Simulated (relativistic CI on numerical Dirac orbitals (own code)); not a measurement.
**Line list: Electric-dipole lines, Cm76+**

Method of calculation: Dirac-Coulomb-Breit CI, separate exchange-only KLI orbitals for each configuration, model QED (radiative potential, 1s self-energy scaled to tabulated hydrogen-like ionisation energies), unscaled Slater integrals (own radial code, finite nucleus).

Configurations in the expansion (outside the closed core [Ne]): 3s²3p⁶3d², 3s²3p⁵3d³, 3s3p⁶3d³, 3s²3p⁶3d4s, 3s²3p⁶3d4p, 3s²3p⁶3d4d, 3s²3p⁵3d²4s, 3s²3p⁶3d4f, 3s²3p⁵3d²4p, 3s²3p⁶4s², 3s²3p⁵3d²4d, 3p⁶3d⁴, 3p⁵3d⁵, 3p⁵3d⁴4s. Double excitations out of closed p, d and f shells are left out; levels of such configurations are missing from the list, as are those of other unlisted configurations, and high levels can miss mixing partners. These lack a partner that the ground configuration has and come out too high: 3s²3p⁵3d²4p, 3s²3p⁵3d²4d.

| λ vac (Å) | Lower | Upper | A (s⁻¹) | E lower (eV) | E upper (eV) |
| --- | --- | --- | --- | --- | --- |
| 2.9735 | 3s²3p⁶3d² ³F2 [1] | 3s²3p⁵3d²4s ³G°3 [172] | 1.18e+14 | 0.00 | 4169.60 |
| 2.9753 | 3s²3p⁶3d² ³F2 [1] | 3s²3p⁵3d²4s ³F°2 [171] | 1.02e+14 | 0.00 | 4167.11 |
| 2.9768 | 3s²3p⁶3d² ³F3 [3] | 3s²3p⁵3d²4s ³G°4 [199] | 9.41e+13 | 249.77 | 4414.80 |
| 7.2706 | 3s²3p⁶3d² ³F2 [1] | 3s²3p⁵3d³ ³D°1 [83] | 4.38e+13 | 0.00 | 1705.28 |
| 7.2973 | 3s²3p⁶3d² ³F3 [3] | 3s²3p⁵3d³ ¹G°4 [92] | 9.92e+12 | 249.77 | 1948.81 |
| 7.3229 | 3s²3p⁶3d² ³F3 [3] | 3s²3p⁵3d³ ³F°3 [91] | 1.73e+13 | 249.77 | 1942.87 |
| 7.3320 | 3s²3p⁶3d² ³P2 [4] | 3s²3p⁵3d³ ³S°1 [93] | 3.76e+13 | 264.55 | 1955.54 |
| 7.3332 | 3s²3p⁶3d² ¹G4 [5] | 3s²3p⁵3d³ ¹F°3 [95] | 3.37e+13 | 269.00 | 1959.73 |
| 7.3595 | 3s²3p⁶3d² ³P1 [6] | 3s²3p⁵3d³ ³D°2 [94] | 2.66e+13 | 272.78 | 1957.45 |
| 7.3625 | 3s²3p⁶3d² ³F3 [3] | 3s²3p⁵3d³ ³D°2 [90] | 3.32e+13 | 249.77 | 1933.77 |
| 7.3809 | 3s²3p⁶3d² ¹G4 [5] | 3s²3p⁵3d³ ¹G°4 [92] | 3.89e+13 | 269.00 | 1948.81 |
| 7.3874 | 3s²3p⁶3d² ³P2 [4] | 3s²3p⁵3d³ ³F°3 [91] | 1.92e+13 | 264.55 | 1942.87 |
| 7.3895 | 3s²3p⁶3d² ³F4 [11] | 3s²3p⁵3d³ ³D°3 [111] | 2.23e+13 | 510.55 | 2188.40 |
| 7.4130 | 3s²3p⁶3d² ³F4 [11] | 3s²3p⁵3d³ ³G°5 [110] | 2.89e+13 | 510.55 | 2183.08 |
| 7.4134 | 3s²3p⁶3d² ³F4 [11] | 3s²3p⁵3d³ ³F°4 [109] | 2.94e+13 | 510.55 | 2182.98 |
| 7.5022 | 3s²3p⁶3d² ³F2 [1] | 3s²3p⁵3d³ ³F°2 [82] | 2.44e+13 | 0.00 | 1652.63 |
| 7.7560 | 3s²3p⁵3d³ ³I°7 [40] | 3s3p⁶3d³ ³H6 [139] | 3.01e+13 | 894.76 | 2493.32 |
| 7.7565 | 3s²3p⁵3d³ ³H°6 [18] | 3s3p⁶3d³ ³G5 [120] | 3.07e+13 | 640.86 | 2239.31 |
| 7.7883 | 3s²3p⁵3d³ ³G°5 [20] | 3s3p⁶3d³ ³G4 [118] | 2.40e+13 | 642.17 | 2234.09 |
| 7.7895 | 3s²3p⁵3d³ ³F°3 [10] | 3s3p⁶3d³ ³D2 [97] | 3.57e+13 | 401.81 | 1993.50 |
| 7.8028 | 3s²3p⁵3d³ ⁵G°4 [15] | 3s3p⁶3d³ ⁵F3 [115] | 2.74e+13 | 631.63 | 2220.60 |
| 17.325 | 3s²3p⁶3d² ³F3 [3] | 3s²3p⁵3d³ ³F°3 [62] | 2.57e+12 | 249.77 | 965.43 |
| 17.391 | 3s²3p⁶3d² ¹G4 [5] | 3s²3p⁵3d³ ¹F°3 [67] | 4.22e+12 | 269.00 | 981.94 |
| 17.398 | 3s²3p⁶3d² ³F4 [11] | 3s²3p⁵3d³ ³D°3 [79] | 4.42e+12 | 510.55 | 1223.20 |
| 17.495 | 3s²3p⁶3d² ³F3 [3] | 3s²3p⁵3d³ ³D°2 [60] | 3.29e+12 | 249.77 | 958.46 |
| 17.591 | 3s²3p⁶3d² ³F2 [1] | 3s²3p⁵3d³ ³F°2 [33] | 3.60e+12 | 0.00 | 704.83 |
| 17.655 | 3s²3p⁶3d² ¹G4 [5] | 3s²3p⁵3d³ ¹G°4 [65] | 4.25e+12 | 269.00 | 971.28 |
| 17.675 | 3s²3p⁶3d² ³F2 [1] | 3s²3p⁵3d³ ³G°3 [32] | 3.26e+12 | 0.00 | 701.47 |
| 17.871 | 3s²3p⁶3d² ³F4 [11] | 3s²3p⁵3d³ ³F°4 [77] | 3.72e+12 | 510.55 | 1204.33 |
| 18.267 | 3s²3p⁶3d² ¹G4 [5] | 3s²3p⁵3d³ ¹H°5 [58] | 1.46e+12 | 269.00 | 947.75 |

Terms are leading LS components. Brackets give the number of a level in order of energy, since labels repeat. The list gives strong lines, with weight on those to low levels, without lines whose two gauges differ by over a factor of 2.5, among the lowest 200 of 1552 levels, so that lines to higher ones, which can be the strongest, are missing. Levels whose partners in the same complex of configurations lie outside the list can be far off, and so can their lines. Rates are taken at the computed energies, electric ones in the length gauge.

At this charge energies of transitions that change n are usually good to better than 1 %, and those within a shell (Δn = 0) to a few per cent.

LS names give the leading component of a level, which can be under half, so a name can repeat, a term be missing and a line seem to break the LS rules.

Cost: the calculation behind this took 1 s on one thread of Arm Neoverse V2. The host was shared with other jobs, which can slow a run.
